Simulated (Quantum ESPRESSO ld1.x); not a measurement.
Species: U VII. Configuration: [Rn].

All-electron calculation, scalar-relativistic Kohn-Sham, LDA (Slater exchange, Perdew-Zunger correlation), spin-polarised, spherical densities, point nucleus. Program: ld1.x of Quantum ESPRESSO 7.5.

Energy parts (eV):
part                      energy
total                  -760787.6
kinetic                 895758.0
electron-nucleus      -1920812.0
Hartree                 276654.0
exchange-correlation    -12387.6

Orbitals (lengths in bohr, moments of r in powers of bohr; <r^-3> diverges for s and p1/2; r(max) is where P^2 peaks; r(90%) holds 90 % of the orbital's charge):
orbital	occ.	eigenvalue (eV)	r(90%)	<r^-3>	<1/r>	r(max)
1s	2	-116100	0.0253	-	123.0	0.0081
2s	2	-21771.1	0.0895	-	28.96	0.048
2p	6	-18094.7	0.0874	47500	24.15	0.041
3s	2	-5554.48	0.217	-	10.67	0.136
3p	6	-4534.62	0.228	11520	9.315	0.140
3d	10	-3651.69	0.214	1280	8.645	0.114
4s	2	-1471.63	0.458	-	4.657	0.305
4p	6	-1138.54	0.498	3031	4.092	0.326
4d	10	-804.256	0.530	306.9	3.697	0.328
4f	14	-449.828	0.549	68.57	3.355	0.284
5s	2	-386.000	0.937	-	2.107	0.633
5p	6	-282.186	1.06	728.9	1.821	0.702
5d	10	-172.801	1.26	61.13	1.522	0.791
6s	2	-114.938	1.95	-	0.9534	1.31
6p	6	-86.2768	2.29	153.7	0.7996	1.53

The highest occupied level is 6p at -86.277 eV. For comparison, the ionisation energy in NIST's Atomic Spectra Database is 89 eV (theoretical). In exact Kohn-Sham theory the highest level is minus the ionisation energy, but local and semilocal functionals leave it too shallow, through self-interaction and a potential that decays too fast; potentials with the right tail come closer. The density falls to 0.001 e/bohr^3 at r = 3.18 bohr.

Beside tabulated values, note that scalar-relativistic runs lack spin-orbit coupling.

Cost: the calculation behind this took 0.92 s of wall time on one thread (processor not recorded).
